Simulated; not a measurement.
A set of 12 reactions (substitution), with CCSD(T)/CBS values in kJ/mol:

```json
{"reaction": "`COC(=O)CC(=O)C(C)C` + `[NH2][Hf]([Cl])([Cl])[Cl]` → `CC(C)[NH][Hf]([Cl])([Cl])[Cl]` + `COC(=O)CC=O`", "ΔE": "43.7"}
{"reaction": "`C=C[CH2][Ga]([F])[F]` + H₂Se → `[F][Ga]([F])[CH2][SeH]` + `C=C`", "ΔE": "15.4"}
{"reaction": "`BC[Te][SiH3]` + HCl → `[SiH3][Te]CCl` + BH₃", "ΔE": "135.8"}
{"reaction": "`N[CH2][GaH2]` + CH₃NH₂ → `CNCN` + `[GaH3]`", "ΔE": "24.9"}
{"reaction": "`C#[C][Sn]([Cl])([Cl])[C]#C` + `[CH3][AlH][OH]` → `C#C[O][AlH][CH3]` + `C#[C][SnH]([Cl])[Cl]`", "ΔE": "98.7"}
{"reaction": "`C=CC(O)Cl` + CH₃OH → `C=CC(Cl)OC` + H₂O", "ΔE": "-24.4"}
{"reaction": "`O=C(O)c1cccc(O)c1` + CH₃SH → `CSC(=O)O` + `Oc1ccccc1`", "ΔE": "12.0"}
{"reaction": "`C[SiH2]OCF` + NH₃ → `NCF` + `C[SiH2]O`", "ΔE": "-14.6"}
{"reaction": "`CC(C)(C)C=O` + `BNC` → `BN(C)C` + `CC(C)C=O`", "ΔE": "31.2"}
{"reaction": "`[CH3][Al]([SiH3])[SH]` + `C[NH][Ge]([F])([F])[F]` → `C[N](C)[Ge]([F])([F])[F]` + `[SiH3][AlH][SH]`", "ΔE": "72.7"}
{"reaction": "`OCB[SiH2]F` + `NC=C=O` → `O=C=CNCO` + `B[SiH2]F`", "ΔE": "46.3"}
{"reaction": "`OC#C[CH2][GaH2]` + CH₃OH → `CO[CH2][GaH2]` + `C#CO`", "ΔE": "73.6"}
```

Gas-phase electronic energies from the program, PBE0-D4/def2-TZVP geometries. CBS: MP2 limit from def2 TZ/QZ plus the TZ coupled-cluster correction, frozen cores. This one scheme is used for every species. Functionals use def2-TZVPP. B3LYP here is the variant with VWN-RPA as its local correlation; programs differ in this. Elements past krypton have def2 core potentials. For Ga, Ge, Hf, Se, Sn, Te outer-core shells are correlated without core-valence functions, which leaves a few kJ/mol of doubt a bond. Scalar relativity is left out up to krypton. One conformer a species, not always the lowest. Close contacts that the SMILES don't draw, and that count in the energies: Te···B 2.46 Å in `BC[Te][SiH3]`; H···B 1.47 Å in `OCB[SiH2]F`.

(1) Give the mean, mean absolute and largest difference (level minus CCSD(T)/CBS, kJ/mol) for: r2SCAN-D4, PBE0-D4, ωB97X-V, B2PLYP, PBE, r2SCAN, B3LYP, HF/def2-TZVPP, MP2/def2-TZVPP, CCSD/def2-TZVPP, CCSD(T)/def2-TZVPP, HF/def2-QZVPP, MP2/def2-QZVPP, SCS-MP2/def2-QZVPP. (An estimate is asked.)

The largest T1 diagnostic in the set is 0.015, for `COC(=O)CC=O` (customary mark 0.02).

CCSD(T)/CBS is a level of theory with its own doubt, and the functionals carry their triple-zeta basis error, so these figures describe this set and don't rank the functionals.

Results:

(1) Computed: 
```tsv
level	mean	mean absolute	largest
r2SCAN-D4	-0.8	6.6	-27.4
PBE0-D4	-0.9	6.9	-30.8
ωB97X-V	-4.0	6.1	-22.4
B2PLYP	-2.9	3.8	-15.3
PBE	-1.5	9.2	-36.1
r2SCAN	-1.0	6.9	-28.0
B3LYP	-4.6	6.9	-30.5
HF/def2-TZVPP	-9.4	12.7	-40.2
MP2/def2-TZVPP	1.0	2.9	6.6
CCSD/def2-TZVPP	-2.0	3.7	-8.3
CCSD(T)/def2-TZVPP	-1.2	2.6	-7.1
HF/def2-QZVPP	-9.5	12.7	-40.2
MP2/def2-QZVPP	1.6	2.8	7.3
SCS-MP2/def2-QZVPP	-1.7	2.9	-8.1
```

Wall times of runs on species here (2 to 22 atoms): PBE0-D4/def2-TZVPP single point (47 runs), 0.2 to 10 s each on 2 to 5 threads, plus one NVIDIA H100 GPU for 7 of the runs; wB97X-V/def2-TZVPP single point (47 runs), 0.5 to 17 s each on 2 to 5 threads, plus one NVIDIA H100 GPU for 7 of the runs; PBE0-D4/def2-TZVP relaxation (47 runs), 0.65 s to 3.1 min each on 2 to 5 threads, plus one NVIDIA H100 GPU for 7 of the runs; PBE0-D4/def2-TZVP vibrational analysis (44 runs), 0.8 s to 5.3 min each on 2 to 5 threads, plus one NVIDIA H100 GPU for 5 of the runs. They ran on various AMD EPYC, Arm Neoverse and Intel Xeon processors (where recorded). Some hosts and some GPUs were shared, so the times are rough. The program was a development build.
